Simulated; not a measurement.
Charge is removed step by step from the 5s1/2 level of Re3+, starting from [Xe] 4f14 5d4. Method: Dirac Kohn-Sham, LDA (Slater exchange, Perdew-Wang correlation), spin-unpolarised, spherical densities, finite nucleus; open shells are shared between the two j in proportion to 2j + 1; Fermi nuclear charge, rms radius 5.3698 fm; computed with a radial shooting solver on a logarithmic mesh with Libxc functionals. At the starting occupation the eigenvalue is -115.11 eV. Estimate the energy to remove one whole electron from this level, the eigenvalue at the end, and how far E(n) bends from a straight line.

Answer. Delta-SCF 123.86 eV; final eigenvalue -132.80 eV; the deviation from the straight line is -2.212 eV at 0.5 electron removed, the largest on the grid computed. Slater's transition state (half an electron removed) gives 123.82 eV. Integrating minus the eigenvalue over the occupation (Janak's theorem) gives 123.86 eV. The mean slope of the eigenvalue, de/dn, is 17.7 eV per electron.

Timing: 11 timed runs behind this took 0.16 to 0.17 s of wall time each (median 0.16 s), on one thread (processor not recorded).
